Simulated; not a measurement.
Cu(NCMe)(SMe) (C3H6CuNS), relaxed as a singlet with RKS r2SCAN-D4/def2-SVP, starting from the GFN2-xTB geometry. Force threshold 0.02 eV/Å.

The relaxation made no stability test and no search for a lower SCF solution.

Start:

```xyz
12

Cu    0.503    0.725   -0.471
N     0.509   -0.936    0.033
C     0.618   -2.041    0.350
C     0.732   -3.405    0.746
H     1.745   -3.756    0.550
H     0.026   -4.016    0.182
H     0.520   -3.500    1.812
S     0.556    2.773   -1.109
C    -1.069    3.434   -0.594
H    -1.865    2.887   -1.093
H    -1.098    4.478   -0.891
H    -1.176    3.355    0.485
```

```tsv
step	energy (eV)	largest force component (eV/Å)	SCF passes
1	-60158.9487	1.611	21
2	-60159.0264	1.018	23
3	-60159.0520	0.316	24
4	-60159.0543	0.067	23
5	-60159.0559	0.016	21
6	-60159.0561	0.030	23
7	-60159.0562	0.024	23
8	-60159.0563	0.018	23
```

Force components are those of the run's own axes.

End:

```xyz
12

Cu    0.573    0.811   -0.512
N     0.629   -0.929    0.008
C     0.662   -2.045    0.343
C     0.710   -3.430    0.757
H     1.717   -3.839    0.579
H    -0.019   -4.028    0.189
H     0.480   -3.517    1.831
S     0.577    2.841   -1.150
C    -1.074    3.424   -0.593
H    -1.895    2.869   -1.071
H    -1.168    4.482   -0.881
H    -1.192    3.361    0.500
```

By distances, no bond broke or formed. The bond that changes most is Cu1–N2, from 1.74 to 1.82 Å (atoms count from 1).

The force fell under the threshold at step 5, but the optimiser went on. No frequencies were taken in this run, so the end may be a saddle point.

Hardware: 4 threads of Arm Neoverse V2 on a shared host. Wall time 18 s.
